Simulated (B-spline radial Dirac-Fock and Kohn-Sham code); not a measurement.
## Bh⁷⁶⁺: eigenvalues, ΔSCF and the reference

System: bohrium as Bh⁷⁶⁺ in the configuration [Ar] 3d10 4s2 4p1 (predicted ground configuration).

The density-functional columns are spherical, spin-unpolarised Dirac-Kohn-Sham results without Breit or QED terms: −ε is minus the orbital energy of the initial state and ΔSCF the difference of two total energies. The reference in the last column comes from relaxed Dirac-Fock hole states (ΔSCF) with Breit and QED corrections and a finite nucleus. All numbers are from a radial B-spline solver, in eV; a selection of levels is shown. The Kohn-Sham columns are given as differences from the reference. For the 1s level of heavy atoms much of the gap between ΔSCF and the reference is the Breit and QED part, -1270.8 eV here; for other levels the error of the functional can be larger.

| level | LDA −ε − DF | LDA ΔSCF − DF | Dirac-Fock |
| --- | --- | --- | --- |
| K | +228.9 | +1295.3 | 174383.4 |
| L1 | -214.7 | +34.8 | 39205.3 |
| L2 | -94.2 | +227.6 | 38185.6 |
| L3 | -192.5 | +40.5 | 29860.7 |
| M1 | -155.0 | -54.4 | 14135.3 |
| M2 | -112.3 | -3.8 | 13678.5 |
| M3 | -119.2 | -27.9 | 11584.5 |
| M4 | -89.2 | +17.4 | 10931.4 |
| M5 | -95.6 | +6.0 | 10549.6 |
| N1 | -21.3 | +29.5 | 6944.4 |
| N2,3 | -32.3 | +15.6 | 6266.3 |

Values without a named source are computed, but for edge energies of neutral atoms, which are taken from tables.
